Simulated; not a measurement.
Neutral cadmium, configuration [Kr] 4d10 5s2.

All-electron calculation, scalar-relativistic Kohn-Sham, r2SCAN, spin-polarised, spherical densities, finite nucleus; meta-GGA in the generalised Kohn-Sham scheme; Fermi nuclear charge, rms radius 4.6087 fm. Program: a radial shooting solver on a logarithmic mesh with Libxc functionals.

Energy parts (hartree):
part                        energy
total                  -5595.30391
kinetic                 5822.36200
electron-nucleus      -13528.24549
Hartree                 2265.42871
exchange-correlation    -154.84914

Orbitals (lengths in bohr, moments of r in powers of bohr; <r^-3> diverges for s and p1/2):
orbital,occ.,eigenvalue (hartree),<r^-3>,<r>,<r^2>
1s,2,-976.6535,-,0.03040,0.001250
2s,2,-145.5320,-,0.1316,0.02042
2p,6,-130.4774,4069,0.1149,0.01611
3s,2,-27.34496,-,0.3575,0.1462
3p,6,-22.36777,738.8,0.3565,0.1476
3d,10,-14.59633,100.7,0.3347,0.1333
4s,2,-4.00283,-,0.8820,0.8809
4p,6,-2.53780,122.8,0.9625,1.061
4d,10,-0.44815,10.24,1.285,2.019
5s,2,-0.21496,-,2.893,9.675

The highest occupied level is 5s at -5.849 eV. Summed over all electrons, <r^2> = 50.31 bohr^2, which gives a Langevin (diamagnetic) susceptibility term of -39.8 x 10^-6 cm^3/mol.

Timing: the run behind this took 0.28 s of wall time on one thread (processor not recorded).
